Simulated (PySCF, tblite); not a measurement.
Isomers of C2H7FOSi3, one GFN2-xTB conformer each. Single-point energies are computed at PBE0/pcSseg-1 (PySCF, gas phase, no added dispersion term), electronic only.

```csv
SMILES,GFN2-xTB relative energy (kcal/mol)
C=C(F)[SiH]1[SiH2]O[SiH2]1,0.0
O=C1[SiH2][SiH2][SiH2][C@H]1F,44.3
```

Conformers: `[CH2:1]=[C:2]([F:3])[SiH:4]1[SiH2:5][O:6][SiH2:7]1` with C1–C2–Si4–Si5 137°; `[O:1]=[C:2]1[SiH2:3][SiH2:4][SiH2:5][C@H:6]1[F:7]` with O1–C2–Si3–Si4 -115°, C2–Si3–Si4–Si5 -12°, Si3–Si4–Si5–C6 -16°, Si4–Si5–C6–F7 -67°.

Problem. What does PBE0/pcSseg-1 give for the same structures?

Solution. 
```
                       SMILES  PBE0/pcSseg-1 E (Eh)  PBE0/pcSseg-1 (kcal/mol)  GFN2-xTB (kcal/mol)  point group
   C=C(F)[SiH]1[SiH2]O[SiH2]1           -1123.29477                       0.0                  0.0           Cs
O=C1[SiH2][SiH2][SiH2][C@H]1F           -1123.24508                      31.2                 44.3           C1
```

Both levels put the same isomer lowest. As drawn, the lower has a four-membered ring, an Si–O bond and a C=C bond outside aromatic rings, which the higher lacks; the higher has a C=O bond, which the lower lacks.

Problem. Which frontier levels, dipoles and rotational constants go with these structures?

Solution. 
```json
{"SMILES": "C=C(F)[SiH]1[SiH2]O[SiH2]1", "HOMO (eV, PBE0/pcSseg-1)": "-7.43", "LUMO (eV)": "-1.14", "dipole (D)": "2.36", "A, B, C (MHz)": "2486, 936.9, 848.8"}
{"SMILES": "O=C1[SiH2][SiH2][SiH2][C@H]1F", "HOMO (eV, PBE0/pcSseg-1)": "-6.93", "LUMO (eV)": "-1.77", "dipole (D)": "2.08", "A, B, C (MHz)": "1615, 1514, 1133"}
```

Problem. What happens when harmonic zero-point energies from GFN2-xTB frequencies are added?

Solution. 
```
                       SMILES  ZPE (kcal/mol)  electronic (kcal/mol)  with ZPE (kcal/mol)
   C=C(F)[SiH]1[SiH2]O[SiH2]1            49.2                    0.0                  0.0
O=C1[SiH2][SiH2][SiH2][C@H]1F            47.8                   31.2                 29.8
```

The zero-point energies span 1.4 kcal/mol. The order is unchanged.

Wall times with 14 atoms in the input: PBE0/pcSseg-1 NMR shielding in PySCF (2 runs), 37 to 57 s each. They ran on one thread of Arm Neoverse N1 or Arm Neoverse V1. The times give a sense of scale. The hosts were shared with other jobs, which can slow a run.
